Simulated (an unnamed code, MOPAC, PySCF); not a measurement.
C10H14NiO4 with the pieces (SMILES) CC(=O)C=C(C)[O-], neutral singlet in the gas phase. The multiplicity was assumed; other spin states weren't computed.

Cartesian coordinates (Å):
```xyz
29

Ni     0.0001     0.0001     0.0001
O      1.2356     1.3604    -0.0011
O      1.2457    -1.3501     0.0026
C      2.5030     1.2389     0.0008
C      2.5150    -1.2168     0.0034
C      3.1908     0.0120     0.0037
H      4.2825     0.0203     0.0052
C      3.2817     2.5292     0.0003
C      3.2811    -2.5121    -0.0023
H      2.5904     3.3811    -0.0080
H      3.9265     2.5884     0.8915
H      3.9396     2.5808    -0.8816
H      4.3664    -2.3576     0.0508
H      2.9530    -3.1326     0.8460
H      3.0365    -3.0735    -0.9182
O     -1.2355    -1.3603     0.0005
O     -1.2456     1.3502    -0.0018
C     -2.5029    -1.2388    -0.0012
C     -2.5149     1.2169    -0.0027
C     -3.1907    -0.0120    -0.0033
H     -4.2824    -0.0203    -0.0047
C     -3.2816    -2.5292     0.0006
C     -3.2809     2.5122    -0.0010
H     -2.5903    -3.3810    -0.0111
H     -3.9222    -2.5891     0.8948
H     -3.9435    -2.5801    -0.8783
H     -4.3672     2.3572    -0.0211
H     -3.0095     3.0927     0.8949
H     -2.9779     3.1147    -0.8717
```
Charge 0, multiplicity 1.

All levels are single points at this geometry (r2SCAN-D4/def2-SVP); Pople sets use spherical d functions. Orbital energies aren't observables, and empty levels follow the basis.

```csv
level,HOMO (eV),LUMO (eV),gap (eV),dipole (D),"vertical IE, Delta-SCF (eV)"
B3LYP-D3(BJ)/def2-TZVP in the unnamed code,-5.86,-1.41,4.45,0.00,7.42
PBE-D3(BJ)/def2-TZVP in the unnamed code,-4.37,-2.73,1.64,0.00,6.86
r2SCAN-D4/def2-TZVP in the unnamed code,-4.63,-2.52,2.11,0.00,–
HF/STO-3G in PySCF,-1.52,6.11,7.63,0.00,–
PM6 in MOPAC,-7.98,0.41,8.38,0.01,–
PM7 in MOPAC,-6.42,-0.51,5.91,0.01,–
```

The unnamed code is a first-principles code.
